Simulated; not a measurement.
Reactions of CH4Cl2GeO, SMILES `[OH][GeH]([Cl])[CH2]Cl`.

Isolated molecules relaxed with PBE0-D4/def2-TZVP; ΔE leaves out vibrations. CCSD(T)/CBS adds triple-zeta CCSD(T) − MP2 to the extrapolated MP2 energy (def2 sets, frozen cores). This one scheme is used for every species, atoms too. Functionals use def2-TZVPP. Open shells (•) are unrestricted, without spin–orbit coupling. Spin–orbit coupling would lower the free atoms: a little for C, Cl, O; clearly for Ge. Bonds to Ge are less sure, by a few kJ/mol each and by 10 to 20 or more in all where they break to atoms, as the def2 sets lack core-valence functions. Scalar relativity is left out up to krypton. Each species was taken in one conformer, which may not be the lowest.

```csv
reaction,MP2/CBS(def2) (kJ/mol),PBE0-D4 (kJ/mol),B2PLYP (kJ/mol),ωB97X-V (kJ/mol),CCSD(T)/CBS(def2) (kJ/mol)
`[OH][GeH]([Cl])[CH2]Cl` + HCl → `[OH][GeH]([Cl])[Cl]` + `CCl`,-90,-94,-97,-95,-88
`[OH][GeH]([Cl])[CH2]Cl` → C• + 2 Cl• + Ge• + 4 H• + O•,3060,2968,2923,2987,2988
`[OH][GeH]([Cl])[CH2]Cl` + CH₃NH₂ → `C[NH][GeH]([OH])[Cl]` + `CCl`,-37,-33,-37,-37,-37
`[OH][GeH]([Cl])[CH2]Cl` + NH₃ → `[NH2][GeH]([OH])[CH2]Cl` + HCl,65,70,67,66,63
`[OH][GeH]([Cl])[CH2]Cl` + H–F → `[OH][GeH]([F])[CH2]Cl` + HCl,19,16,5,5,13
`[OH][GeH]([Cl])[CH2]Cl` → `ClCCl` + `[OH][GeH]`,262,249,234,251,246
`[OH][GeH]([Cl])[CH2]Cl` + CH₃OH → `C[O][GeH]([OH])[Cl]` + `CCl`,-58,-55,-65,-63,-58
`[OH][GeH]([Cl])[CH2]Cl` + H₂O → `[OH][GeH]([OH])[Cl]` + `CCl`,-53,-56,-66,-63,-54
`[OH][GeH]([Cl])[CH2]Cl` → `[CH2]` (triplet) + `[OH][GeH]([Cl])[Cl]`,332,314,307,328,321
`[OH][GeH]([Cl])[CH2]Cl` → `CCl` + `[OH][Ge][Cl]`,29,22,3,26,19
```

Largest T1 diagnostic: 0.016, for `[OH][GeH]`.

Wall times of runs on species here (2 to 11 atoms): PBE0-D4/def2-TZVPP single point (18 runs), 0.15 to 7 s each; PBE0-D4/def2-TZVP vibrational analysis (14 runs), 0.8 s to 3.1 min each. They ran on 2 to 4 threads of various AMD EPYC, Arm Neoverse and Intel Xeon processors (where recorded). Some hosts were shared, so the times are rough. The program was a development build.
